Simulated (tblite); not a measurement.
Compound: C5H12BP.
Numbering: `[BH3-:1][P@H+:2]([C:3]#[C:4][CH3:5])[CH2:6][CH3:7]` (hydrogens: H8, H9, H10 on B1; H11 on P2; H12, H13, H14 on C5; H15, H16 on C6; H17, H18, H19 on C7)

Cartesian coordinates in Å at the GFN2-xTB level; atoms count from 1:
```xyz
19
C5H12BP angstrom
B     -0.8218    2.6619   -0.4000
P     -0.6227    0.8852    0.2887
C      0.9383    0.1019    0.1231
C      2.0491   -0.3279   -0.0665
C      3.3633   -0.8904   -0.2637
C     -1.7737   -0.3703   -0.4121
C     -1.6445   -1.7494    0.2201
H     -0.6275    2.5451   -1.5723
H     -1.9481    2.9517   -0.1319
H     -0.0083    3.3313    0.1534
H     -0.8259    0.6488    1.6505
H      3.2841   -1.8827   -0.7077
H      3.9434   -0.2500   -0.9274
H      3.8802   -0.9700    0.6923
H     -1.5727   -0.4140   -1.4873
H     -2.7864    0.0243   -0.2862
H     -0.6330   -2.1310    0.0967
H     -2.3369   -2.4474   -0.2468
H     -1.8666   -1.7078    1.2849
```

Calculated harmonic vibrations of the isolated species, GFN2-xTB (tblite), most abundant isotopes, no scaling. Against measured fundamentals such values can be off by several per cent, at times by over 20. Modes of hydrogen on boron and phosphorus can be 10 to 20 % off. One conformer, not necessarily the lowest. The optimisation stopped once no atom felt more than 0.01 eV/Å.

Lowest wavenumbers of the output (negative numbers stand for imaginary wavenumbers):
```
mode    cm-1
  1     -29.7
  2      60.0
  3      78.7
  4      96.5
  5     123.3
  6     167.5
  7     199.3
  8     219.1
```

**Question.** Is this structure a minimum?

**Answer.** Not by this Hessian. 1 mode is imaginary beyond 20i (30i cm⁻¹), so at this level the point lies at or near a first-order saddle. The curvature is small, so loose convergence or finite differences may be the whole cause.

**Question.** Which atoms move in the imaginary mode?

**Answer.** 30i: H14 (methyl hydrogen) 33 %, H12 (methyl hydrogen) 33 %, H13 (methyl hydrogen) 32 %. These are shares of the mass-weighted motion.

**Question.** What is the remedy?

**Answer.** Step along that mode in both directions, optimise again with tighter thresholds and repeat the frequencies. The zero-point energy of this point (94.4 kcal/mol) counts the 50 real modes alone, and thermal corrections from it aren't those of a minimum.
